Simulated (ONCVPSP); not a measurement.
**P (Z = 15): ONCV pseudisation with PBEsol, non-relativistic reference atom.**

The input file (ONCVPSP 4.0.1):

```
# ATOM AND REFERENCE CONFIGURATION
# atsym  z   nc   nv     iexc    psfile
  P 15.00    1    4  -116133      upf
#
#   n    l    f
    1    0    2.00
    2    0    2.00
    2    1    6.00
    3    0    2.00
    3    1    3.00
#
# PSEUDOPOTENTIAL AND OPTIMIZATION
# lmax
    2
#
#   l,   rc,      ep,       ncon, nbas, qcut
    0    0.90    0.00    3    7   16.70
    1    0.75    0.00    4    8   15.40
    2    0.75    0.08    4    8   11.40
#
# LOCAL POTENTIAL
# lloc, lpopt,  rc(5),   dvloc0
    4    4    0.60    0.00
#
# VANDERBILT-KLEINMAN-BYLANDER PROJECTORs
# l, nproj, debl
    0    2    3.20
    1    2    3.40
    2    2    3.50
#
# MODEL CORE CHARGE
# icmod, fcfact, rcfact
    1    0.60    0.00
#
# LOG DERIVATIVE ANALYSIS
# epsh1, epsh2, depsh
   -8.00    5.00    0.04
#
# OUTPUT GRID
# rlmax, drl
    6.00    0.01
#
# TEST CONFIGURATIONS
# ncnf
    4
# nvcnf
#   n    l    f
    4
    2    0    2.00
    2    1    6.00
    3    0    2.00
    3    1    2.00
#
    4
    2    0    2.00
    2    1    6.00
    3    0    2.00
    3    1    1.00
#
    4
    2    0    2.00
    2    1    6.00
    3    0    2.00
    3    1    0.00
#
    4
    2    0    2.00
    2    1    6.00
    3    0    1.00
    3    1    3.00
#
```

Command:

```bash
oncvpspnr.x < P.dat > P.out
```

The program printed (shortened: citation, most of the input echo, consistency checks and plot data are left out):

```
ONCVPSP  (Optimized Norm-Conservinng Vanderbilt PSeudopotential)
scalar-relativistic version 4.0.1

#   n    l    f        energy (Ha)
    1    0    2.00    -7.6215450E+01
    2    0    2.00    -6.3444804E+00
    2    1    6.00    -4.5696044E+00
    3    0    2.00    -5.0872274E-01
    3    1    3.00    -2.0176839E-01

Reference configufation results
  iterations    25
  all-electron total energy (Ha)   -3.40461523D+02

Begin loop to  construct optimized pseudo wave functions
and semi-local pseudopoentials for all angular momenta

Calculating optimized projector #   1

 for l=   0

    Fraction of norm inside rc  0.936911
    Optimizing pswf for qcut=  16.68 a_B^-1,  ecut= 139.08 Ha
    Residual kinetic energy error=  2.50D-08 Ha

    Energy error per electron        Cutoff
         Ha          eV             Ha
         0.01000     0.27211       27.59
         0.00100     0.02721       69.93
         0.00010     0.00272       91.30
         0.00001     0.00027      108.18

Calculating optimized projector #   2

 for l=   0

    Fraction of norm inside rc  0.052290
    Optimizing pswf for qcut=  16.68 a_B^-1,  ecut= 139.08 Ha
    Residual kinetic energy error=  5.35D-09 Ha

    Energy error per electron        Cutoff
         Ha          eV             Ha
         0.01000     0.27211       21.39
         0.00100     0.02721       48.36
         0.00010     0.00272       76.63
         0.00001     0.00027       94.00

Calculating optimized projector #   1

 for l=   1

    Fraction of norm inside rc  0.866620
    Optimizing pswf for qcut=  15.40 a_B^-1,  ecut= 118.55 Ha
    Residual kinetic energy error=  5.97D-04 Ha

    Energy error per electron        Cutoff
         Ha          eV             Ha
         0.01000     0.27211       96.61
         0.00100     0.02721      113.97
         0.00010     0.00272      322.86
         0.00001     0.00027      400.26

Calculating optimized projector #   2

 for l=   1

    Fraction of norm inside rc  0.027257
    Optimizing pswf for qcut=  15.40 a_B^-1,  ecut= 118.55 Ha
    Residual kinetic energy error=  1.32D-04 Ha

    Energy error per electron        Cutoff
         Ha          eV             Ha
         0.01000     0.27211       77.83
         0.00100     0.02721      101.54
         0.00010     0.00272      121.36
         0.00001     0.00027      260.32

   Wellstate for l =  2  n =  3
     eigenvalue =   0.0800
     asymptotic potential =   0.5800
     half-point radius = 18.3393

   Wellstate for l =  2  n =  4
     eigenvalue =   3.5800
     asymptotic potential =   4.0800
     half-point radius =  1.9864

Calculating optimized projector #   1

 for l=   2

    Fraction of norm inside rc  0.000829
    Optimizing pswf for qcut=  11.40 a_B^-1,  ecut=  64.93 Ha
    Residual kinetic energy error=  7.74D-06 Ha

    Energy error per electron        Cutoff
         Ha          eV             Ha
         0.01000     0.27211        3.83
         0.00100     0.02721       16.55
         0.00010     0.00272       38.47
         0.00001     0.00027       62.09

Calculating optimized projector #   2

 for l=   2

    Fraction of norm inside rc  0.078467
    Optimizing pswf for qcut=  11.40 a_B^-1,  ecut=  64.93 Ha
    Residual kinetic energy error=  1.57D-03 Ha

    Energy error per electron        Cutoff
         Ha          eV             Ha
         0.01000     0.27211       46.58
         0.00100     0.02721       69.18
         0.00010     0.00272      141.85
         0.00001     0.00027      484.65

Construct Vanderbilt / Kleinmman-Bylander projectors

B matrix Hermiticity error, ll=   0
   1   2    7.3450E-09

  Orthonormal projector coefficients  1.0066E+01  1.5378E+00

B matrix Hermiticity error, ll=   1
   1   2   -2.8560E-08

  Orthonormal projector coefficients -1.9874E+01 -5.6811E+00

B matrix Hermiticity error, ll=   2
   1   2   -1.7297E-09

  Orthonormal projector coefficients -4.2915E+01 -3.3782E+00

Model core correction analysis
  based on d2Exc/dn_idn_j

d2excae - all-electron derivatives

   -8.847453D-02   -8.041169D-02   -3.762609D-03   -2.061718D-03
   -8.051321D-02   -8.921946D-02   -3.875608D-03   -2.991672D-03
   -4.664900D-03   -4.638866D-03   -2.885973D-04   -1.716779D-04
   -2.545547D-03   -3.400655D-03   -1.685795D-04   -1.487808D-04

d2excps - pseudofunction derivatives with no core correction

   -8.950146D-02   -8.560882D-02   -4.214201D-03   -2.623781D-03
   -8.570980D-02   -9.007028D-02   -4.104241D-03   -2.984295D-03
   -5.116899D-03   -4.867507D-03   -3.453807D-04   -2.079036D-04
   -3.107677D-03   -3.393299D-03   -2.048050D-04   -1.494762D-04

rms 2nd derivative error    1.886529E-03

Polynomial model core charge

d2excps - pseudofunction derivatives with core correction

   -8.184801D-02   -8.354557D-02   -3.457829D-03   -2.484315D-03
   -8.364550D-02   -8.899866D-02   -3.899339D-03   -2.907029D-03
   -4.360008D-03   -4.662586D-03   -2.709145D-04   -1.944296D-04
   -2.968125D-03   -3.316027D-03   -1.913309D-04   -1.443288D-04

rms 2nd derivative error    2.002371E-03

Pseudoatom total energy -123.667484

Diagnostic tests using Vanderbilt-Kleinman-Bylander pseudopotentials
  1 or more projectors used as specified by nproj input data

   l    rcore       rmatch      e in        delta e   norm test  slope test

   0   0.9016414   0.9290172  -6.3444804  -0.0000017   1.0000001   0.9999999
   0   0.9016414   0.9290172  -0.5087227   0.0000013   1.0000037   0.9999993

   1   0.7535194   0.7763979  -4.5696044  -0.0000021   0.9999996   0.9999992
   1   0.7535194   0.7763979  -0.2017684   0.0000000   1.0000000   1.0000000

   2   0.7535194   0.7763979   0.0800000  -0.0000003   1.0000000   1.0000000
   2   0.7535194   0.7763979   3.5800000  -0.0000002   1.0000000   1.0000000

 Testing for bound ghosts
   n   l    E NL Schr. Eq   E Basis Diag.   E Cutoff

   1   0       -6.344482       -6.344469    233.22
   2   0       -0.508721       -0.234830    233.22

   2   1       -4.569606       -4.569025    533.67
   3   1       -0.201768        0.642172    533.67

 Testing for highly-localized positive-energy ghosts
       l    <radius>/rc     E Basis Diag.   E Cutoff

Test configuration 0

   n   l     f        eae           eps        diff
   1   0  2.0000  -76.21545018
   2   0  2.0000   -6.34448044   -6.34448211   -1.66D-06
   2   1  6.0000   -4.56960443   -4.56960648   -2.06D-06
   3   0  2.0000   -0.50872274   -0.50872147    1.27D-06
   3   1  3.0000   -0.20176839   -0.20176838    2.78D-09

    Total energies and differences
      AE_ref= -3.40461523D+02  AE_tst= -3.40461523D+02  dif=  0.00D+00
      PS_ref= -1.23667484D+02  PS_tst= -1.23667484D+02  dif= -1.71D-13
      PSP excitation error=  1.71D-13

Test configuration 1

   n   l     f        eae           eps        diff
   1   0  2.0000  -76.61370852
   2   0  2.0000   -6.73479662   -6.73470314    9.35D-05
   2   1  6.0000   -4.96069002   -4.95993386    7.56D-04
   3   0  2.0000   -0.85062406   -0.85063124   -7.18D-06
   3   1  2.0000   -0.52156064   -0.52153277    2.79D-05

    Total energies and differences
      AE_ref= -3.40461523D+02  AE_tst= -3.40104675D+02  dif=  3.57D-01
      PS_ref= -1.23667484D+02  PS_tst= -1.23310646D+02  dif=  3.57D-01
      PSP excitation error=  9.79D-06

Test configuration 2

   n   l     f        eae           eps        diff
   1   0  2.0000  -77.10423707
   2   0  2.0000   -7.20838539   -7.20822644    1.59D-04
   2   1  6.0000   -5.43581902   -5.43366705    2.15D-03
   3   0  2.0000   -1.24223716   -1.24223771   -5.57D-07
   3   1  1.0000   -0.89119482   -0.89106598    1.29D-04

    Total energies and differences
      AE_ref= -3.40461523D+02  AE_tst= -3.39401884D+02  dif=  1.06D+00
      PS_ref= -1.23667484D+02  PS_tst= -1.22607924D+02  dif=  1.06D+00
      PSP excitation error=  7.99D-05

Test configuration 3

   n   l     f        eae           eps        diff
   1   0  2.0000  -77.67765539
   2   0  2.0000   -7.75422504   -7.75400693    2.18D-04
   2   1  6.0000   -5.98410053   -5.97978177    4.32D-03
   3   0  2.0000   -1.67004920   -1.67000339    4.58D-05

    Total energies and differences
      AE_ref= -3.40461523D+02  AE_tst= -3.38309837D+02  dif=  2.15D+00
      PS_ref= -1.23667484D+02  PS_tst= -1.21516109D+02  dif=  2.15D+00
      PSP excitation error=  3.11D-04

Test configuration 4

   n   l     f        eae           eps        diff
   1   0  2.0000  -76.66791079
   2   0  2.0000   -6.78819704   -6.78956195   -1.36D-03
   2   1  6.0000   -5.01351873   -5.01468354   -1.16D-03
   3   0  1.0000   -0.87545204   -0.87551953   -6.75D-05
   3   1  3.0000   -0.54307143   -0.54310209   -3.07D-05

    Total energies and differences
      AE_ref= -3.40461523D+02  AE_tst= -3.39773931D+02  dif=  6.88D-01
      PS_ref= -1.23667484D+02  PS_tst= -1.22979865D+02  dif=  6.88D-01
      PSP excitation error= -2.65D-05
```

oncvpspnr.x prints “scalar-relativistic version” in its banner although the run is non-relativistic.

The run took about 4 s on one core of a shared server CPU.
